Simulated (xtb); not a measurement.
ClHg, charge +1, singlet, at a GFN2-xTB geometry of the parent state (such geometries of metal compounds can be far from the true shape) (a state made from the parent by changing its charge); GFN2-xTB run with xtb.

Here is a job for xtb.
```
$ xtb mol.xyz --gfn 2 --chrg 1 --uhf 0 --json

# file mol.xyz
2

Hg    -0.00000000    -0.00000000    -0.46000934
Cl     0.00000000     0.00000000     2.16474986
```

The log (banner, timings and long lists left out):

```
   ID    Z sym.   atoms
    1   80 Hg     1
    2   17 Cl     2

           -------------------------------------------------
          |                Calculation Setup                |
           -------------------------------------------------

           -------------------------------------------------
          |                 G F N 2 - x T B                 |
           -------------------------------------------------

          ...................................................
          :                      SETUP                      :
          :.................................................:
          :  # basis functions                  14          :
          :  # atomic orbitals                  13          :
          :  # shells                            5          :
          :  # electrons                         8          :
          :  max. iterations                   250          :
          :  Hamiltonian                  GFN2-xTB          :
          :  restarted?                      false          :
          :  GBSA solvation                  false          :
          :  PC potential                    false          :
          :  electronic temp.          300.0000000     K    :
          :  accuracy                    1.0000000          :
          :  -> integral cutoff          0.2500000E+02      :
          :  -> integral neglect         0.1000000E-07      :
          :  -> SCF convergence          0.1000000E-05 Eh   :
          :  -> wf. convergence          0.1000000E-03 e    :
          :  Broyden damping             0.4000000          :
          :  net charge                          1          :
          :  unpaired electrons                  0          :
          ...................................................

 iter      E             dE          RMSdq      gap      omega  full diag
   1     -4.6862665 -0.468627E+01  0.252E+01    0.41       0.0  T
   2     -4.7761471 -0.898806E-01  0.126E+01    1.53       1.0  T
   3     -4.7819103 -0.576321E-02  0.109E+01    0.67       1.0  T
   4     -4.7919859 -0.100756E-01  0.567E+00    1.41       1.0  T
   5     -4.8146184 -0.226325E-01  0.152E+00    0.92       1.0  T
   6     -4.8168401 -0.222173E-02  0.919E-01    0.99       1.0  T
   7     -4.8175585 -0.718375E-03  0.169E-01    1.03       1.0  T
   8     -4.8175825 -0.240021E-04  0.103E-01    1.05       1.0  T
   9     -4.8175292  0.532489E-04  0.226E-01    1.06       1.0  T
  10     -4.8175827 -0.534766E-04  0.139E-02    1.05       5.1  T
  11     -4.8175828 -0.106793E-06  0.665E-03    1.05      10.6  T
  12     -4.8175828 -0.342142E-07  0.281E-03    1.05      25.2  T
  13     -4.8175829 -0.790428E-08  0.277E-05    1.05    2551.9  T
  14     -4.8175829 -0.811795E-12  0.429E-06    1.05   16485.6  T

   *** convergence criteria satisfied after 14 iterations ***

         :::::::::::::::::::::::::::::::::::::::::::::::::::::
         ::                     SUMMARY                     ::
         :::::::::::::::::::::::::::::::::::::::::::::::::::::
         :: total energy              -4.817515104440 Eh    ::
         :: gradient norm              0.046398006197 Eh/a0 ::
         :: HOMO-LUMO gap              1.047453847192 eV    ::
         ::.................................................::
         :: SCC energy                -4.817582857846 Eh    ::
         :: -> isotropic ES            0.162318831720 Eh    ::
         :: -> anisotropic ES         -0.004610369326 Eh    ::
         :: -> anisotropic XC         -0.003490503346 Eh    ::
         :: -> dispersion             -0.000816656332 Eh    ::
         :: repulsion energy           0.000067753405 Eh    ::
         :: add. restraining           0.000000000000 Eh    ::
         :: total charge               1.000000000119 e     ::
         :::::::::::::::::::::::::::::::::::::::::::::::::::::

           -------------------------------------------------
          |                Property Printout                |
           -------------------------------------------------

    * Orbital Energies and Occupations

         #    Occupation            Energy/Eh            Energy/eV
      -------------------------------------------------------------
         1        2.0000           -1.3004225             -35.3863
         2        2.0000           -0.7989847             -21.7415
         3        2.0000           -0.7213086             -19.6278
         4        2.0000           -0.7213086             -19.6278 (HOMO)
         5                         -0.6828154             -18.5804 (LUMO)
         6                         -0.3430668              -9.3353
         7                         -0.3430668              -9.3353
         8                         -0.2608960              -7.0993
         9                         -0.2608960              -7.0993
        10                         -0.2606784              -7.0934
        11                         -0.2564917              -6.9795
        12                         -0.2564917              -6.9795
        13                         -0.1427448              -3.8843
      -------------------------------------------------------------
                  HL-Gap            0.0384932 Eh            1.0475 eV
             Fermi-level           -0.7017327 Eh          -19.0951 eV

     #   Z          covCN         q      C6AA      α(0)
     1  80 Hg       0.772     0.585   307.714    34.060
     2  17 Cl       0.772     0.415    87.474    14.307

 Mol. C6AA /au·bohr⁶  :        718.177091
 Mol. C8AA /au·bohr⁸  :      55441.383247
 Mol. α(0) /au        :         48.366838

Wiberg/Mayer (AO) data.
largest (>0.10) Wiberg bond orders for each atom

 ---------------------------------------------------------------------------
     #   Z sym  total        # sym  WBO       # sym  WBO       # sym  WBO
 ---------------------------------------------------------------------------
     1  80 Hg   1.150 --     2 Cl   1.150
     2  17 Cl   1.150 --     1 Hg   1.150
 ---------------------------------------------------------------------------

Topologies differ in total number of bonds
Writing topology from bond orders to xtbtopo.mol

molecular dipole:
                 x           y           z       tot (Debye)
 q only:        0.000       0.000       1.189
   full:        0.000       0.000       0.875       2.224
molecular quadrupole (traceless):
                xx          xy          yy          xz          yz          zz
 q only:       -3.693       0.000      -3.693       0.000       0.000       7.385
  q+dip:       -5.528       0.000      -5.528       0.000       0.000      11.056
   full:       -4.993      -0.000      -4.993       0.000       0.000       9.985

           -------------------------------------------------
          | TOTAL ENERGY               -4.817515104440 Eh   |
          | GRADIENT NORM               0.046398006197 Eh/α |
          | HOMO-LUMO GAP               1.047453847192 eV   |
           -------------------------------------------------

normal termination of xtb
```
